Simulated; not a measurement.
Cu(SMe2)(vinyl) (C₄H₉CuS), 15 atoms. Hardware: 4 threads of Arm Neoverse V1 on a shared host.

Correlated methods freeze 18 core orbitals.

Question: How many basis functions does each of these runs have, and roughly what does it cost? PBE-D4/def2-SVP, charge 0 singlet, relaxation, 8 steps; revPBE-D4/def2-TZVP, charge 0 singlet, energy, from earlier orbitals; CCSD(T)/def2-SVP, charge 0 singlet, energy, from earlier orbitals; HF/STO-3G, charge 0 singlet, energy; PBE-D4/def2-TZVP, charge 0 singlet, energy and forces, from earlier orbitals; PBE-D4/def2-SVP, charge 0 singlet, energy, from earlier orbitals; r2SCAN0-D4/def2-TZVP, charge 0 singlet, energy, from earlier orbitals; PBE0-D4/def2-TZVP, charge 0 singlet, energy, from earlier orbitals; BHLYP-D4/def2-TZVP, charge 0 singlet, energy, from earlier orbitals; r2SCAN-D4/def2-TZVP, charge 0 singlet, energy, from earlier orbitals; PBE0-D4/def2-SVP, charge 0 singlet, energy, from earlier orbitals; MP2/def2-TZVP, charge 0 singlet, energy, from earlier orbitals.

Answer: Other jobs shared the machine, so times can vary by a factor of up to 3. A dash marks memory too small to be measured apart from the calling script's.

```
                                                                         run  functions  fitting or Cholesky vectors  wall time  peak host memory (GiB)
                                         HF/STO-3G, charge 0 singlet, energy         56                          663     0.75 s                       –
            PBE-D4/def2-SVP, charge 0 singlet, energy, from earlier orbitals        150                         1743      2.2 s                       –
           PBE0-D4/def2-SVP, charge 0 singlet, energy, from earlier orbitals        150                         1561      2.9 s                       –
        revPBE-D4/def2-TZVP, charge 0 singlet, energy, from earlier orbitals        260                         1830      3.9 s                       –
PBE-D4/def2-TZVP, charge 0 singlet, energy and forces, from earlier orbitals        260                         1830      4.7 s                       –
              MP2/def2-TZVP, charge 0 singlet, energy, from earlier orbitals        260                         1933        6 s                    0.74
         BHLYP-D4/def2-TZVP, charge 0 singlet, energy, from earlier orbitals        260                         2142        7 s                       1
          PBE0-D4/def2-TZVP, charge 0 singlet, energy, from earlier orbitals        260                         1929        7 s                    0.94
        r2SCAN-D4/def2-TZVP, charge 0 singlet, energy, from earlier orbitals        260                         1830        8 s                       –
       r2SCAN0-D4/def2-TZVP, charge 0 singlet, energy, from earlier orbitals        260                         1929       10 s                    0.98
                      PBE-D4/def2-SVP, charge 0 singlet, relaxation, 8 steps        150                         1743       14 s                       –
           CCSD(T)/def2-SVP, charge 0 singlet, energy, from earlier orbitals        150                         1561       41 s                     1.3
```
